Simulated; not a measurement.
Consider the hydrogenolysis of the Sb–C bond: `C[CH2][SbH][SiH3]` + H₂ → `[SiH3][SbH2]` + `CC`.

Program: an electronic-structure code. Geometries: PBE0-D4/def2-TZVP. ΔE: electronic, gas phase. CCSD(T)/CBS adds triple-zeta CCSD(T) − MP2 to the extrapolated MP2 energy (def2 sets, frozen cores). This one scheme is used for every species. DFT in def2-TZVPP. B3LYP here is the variant with VWN-RPA as its local correlation; programs differ in this. Elements past krypton have def2 core potentials. For Sb outer-core shells are correlated without core-valence functions, which leaves a few kJ/mol of doubt a bond. Each species was taken in one conformer, which may not be the lowest.

CCSD(T)/CBS gives -0.46 eV.

(1) Another level gave -0.57 eV. Which?
A. r2SCAN/def2-TZVPP
B. r2SCAN0/def2-TZVPP
C. HF/def2-TZVPP
D. B3LYP/def2-TZVPP

Largest T1 diagnostic among the species: 0.014.

Results:

(1) A. r2SCAN -0.57, HF/def2-TZVPP -0.88, B3LYP -0.70, r2SCAN0 -0.62 eV.

From BLYP to BHLYP (50 % exact exchange), in def2-TZVPP and without D4, ΔE moves by −0.09 eV. Leaving LDA and LC-ωPBE aside and taking each functional with its dispersion term where it has one, the values, not all of them listed here, spread over 0.24 eV, from B97M-V to revPBE-D4.

CCSD(T)/CBS has its own doubt, a few kJ/mol and more with outer-core shells, so smaller differences from it don't rank the levels.

Wall times of runs on species here (2 to 13 atoms): revPBE-D4/def2-TZVPP single point (4 runs), 0.1 to 2 s each; PBE-D4/def2-TZVPP single point (4 runs), 0.1 to 2.5 s each; PBE0-D4/def2-TZVP relaxation (4 runs), 0.15 to 33 s each; PBE0-D4/def2-TZVP vibrational analysis (4 runs), 0.15 s to 3.1 min each. They ran on 2 to 4 threads of Arm Neoverse V2 (where recorded). Some hosts were shared, so the times are rough. The program was a development build.
